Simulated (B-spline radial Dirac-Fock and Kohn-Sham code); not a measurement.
**Cm²⁺: non-radiative channels of the M4 vacancy**

System: Cm²⁺ in the configuration [Rn] 5f8.

The run's input, task.json:

```json
{"items": [{
  "Z": 96,
  "q": 2,
  "cfg": [[1, 0, 2], [2, 0, 2], [2, 1, 6], [3, 0, 2], [3, 1, 6], [3, 2, 10], [4, 0, 2], [4, 1, 6], [4, 2, 10], [4, 3, 14], [5, 0, 2], [5, 1, 6], [5, 2, 10], [5, 3, 8], [6, 0, 2], [6, 1, 6]],
  "A": 247,
  "rrms": 5.8153,
  "do": ["binding", "quiet", "decay"],
  "holes": ["K", "L1", "L2", "L3", "M1", "M2", "M3", "M4", "M5", "N1", "N2", "N3", "N4", "N5", "N6", "N7"]
}]}
```

Run with: `python xray_run.py task.json out`

The computed values come from a radial B-spline solver: independent-particle rates on relativistic LDA orbitals of the hole state (multipoles up to L = 3, Coulomb Auger matrix elements, transition energies from Dirac-Fock). Kinetic energies are configuration averages from the vacuum level; the two-hole energies are estimated from single-hole states.

```tsv
transition	kinetic energy (eV)	width (meV)	share (%)
M4-M5O4	46.06	195	4.8
M4-M5O6	177.7	115	2.8
M4-N1N4	1556.4	111	2.8
M4-N2N4	1743.5	100	2.5
M4-N1N6	1990.3	68.8	1.7
M4-N3N4	2035.5	189	4.7
M4-N2N6	2174.3	54.5	1.3
M4-N2N7	2186.5	31.0	0.8
M4-N4N4	2324.2	178	4.4
M4-N4N5	2377.4	346	8.6
M4-N4N6	2762.5	223	5.5
M4-N4N7	2772.9	260	6.4
M4-N5N6	2813.0	268	6.6
M4-N4O3	3020.8	45.2	1.1
M4-N4O4	3135.0	59.7	1.5
M4-N4O5	3145.8	68.0	1.7
M4-N5O4	3188.0	46.1	1.1
M4-N6N6	3194.9	266	6.6
M4-N6N7	3207.8	758	18.8
M4-N6O4	3570.7	32.8	0.8
M4-N6O5	3581.8	49.7	1.2
M4-N7O4	3584.4	31.3	0.8
M4-N6O7	3703.0	41.3	1.0
M4-N7O6	3715.5	33.7	0.8
```

The listed channels hold 88 % of the non-radiative rate. Summed by principal shells, of 4.04 eV in all: MNN 73.4 %, MNO 16.0 %, MMO 8.7 %, MOO 1.0 %, MNP 0.6 %, MMP 0.2 %.
